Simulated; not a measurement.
Problem. Numerical settings for neutral radon, [Rn]. All-electron calculation, scalar-relativistic Kohn-Sham, SCAN, spin-unpolarised, spherical densities, finite nucleus; meta-GGA in the generalised Kohn-Sham scheme; Fermi nuclear charge, rms radius 5.6915 fm. Program: a radial shooting solver on a logarithmic mesh with Libxc functionals. The defaults (mesh step 0.008 in ln r, mesh end at 40 bohr or more with all orbitals vanishing there, Anderson mixing 0.5 over 9 steps, residual threshold near 1e-9 with the energy settled to 1e-9 hartree or 1e-11 of itself, here a cap of 68 iterations) give E = -23551.019 hartree and 6p at -8.054 eV in 13 iterations. Times are rough (one thread of a shared host). One setting is changed at a time: mesh step in ln r 0.05; mesh step in ln r 0.08; mesh step in ln r 0.12; mesh end (bohr) 3; mesh end (bohr) 2; residual threshold 1e-16; residual threshold 1e-13; mixing 0.05; linear mixing, mixing 0.2; linear mixing, mixing 0.8; mixing history 2; iteration cap 2. Which runs fail to converge, and which converge to a wrong energy?

Solution. Not converged within the cap: mesh step in ln r 0.08; mesh step in ln r 0.12; residual threshold 1e-16; linear mixing, mixing 0.2; iteration cap 2. Settled on a wrong energy, with an occupied level pushed above zero by the early mesh end: mesh end (bohr) 3 (+3.05 hartree); mesh end (bohr) 2 (+24.4 hartree). Apart from these: settings that end as converged yet miss the energy by more than 1 mhartree: mesh step in ln r 0.05 (-0.0826 hartree).

Run times: 13 timed runs behind this (7 unconverged or failed) lasted 0.01 to 3.1 s of wall time each (median 0.18 s), on one thread of Intel Xeon Platinum 8559C. The machines were shared with other jobs.
